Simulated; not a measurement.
The francium ion Fr+, configuration [Rn] (the NIST ground configuration).

Calculated with a radial shooting solver on a logarithmic mesh with Libxc functionals: scalar-relativistic Kohn-Sham, PBE, spin-unpolarised, spherical densities, finite nucleus; Fermi nuclear charge, rms radius 5.6951 fm.

Energy parts (hartree):
total: -24248.2525
kinetic: 27892.1488
electron-nucleus: -60870.5698
Hartree: 9157.8007
exchange-correlation: -427.6322

Orbitals (lengths in bohr, moments of r in powers of bohr):
orbital	occ.	eigenvalue (hartree)	<r^4>
1s	2	-3723.225	2.625e-07
2s	2	-681.3594	0.00003691
2p	6	-576.2791	0.00003194
3s	2	-168.2275	0.001310
3p	6	-138.5950	0.001506
3d	10	-110.5869	0.001158
4s	2	-40.84675	0.02746
4p	6	-31.14272	0.03737
4d	10	-20.60657	0.04835
4f	14	-9.16986	0.06421
5s	2	-8.33642	0.5596
5p	6	-5.47092	0.9428
5d	10	-2.31283	2.341
6s	2	-1.23839	17.76
6p	6	-0.64009	49.50
7s	0	-0.21820	863.9

The highest occupied level is 6p at -17.418 eV. Summed over all electrons, <r^2> = 65.36 bohr^2, which gives a Langevin (diamagnetic) susceptibility term of -51.8 x 10^-6 cm^3/mol. The electron density at the nucleus is 4.459e+06 e/bohr^3 (large components only). The density falls to 0.001 e/bohr^3 at r = 4.20 bohr.

Cost: the calculation behind this took 5.5 s on one thread (processor not recorded).
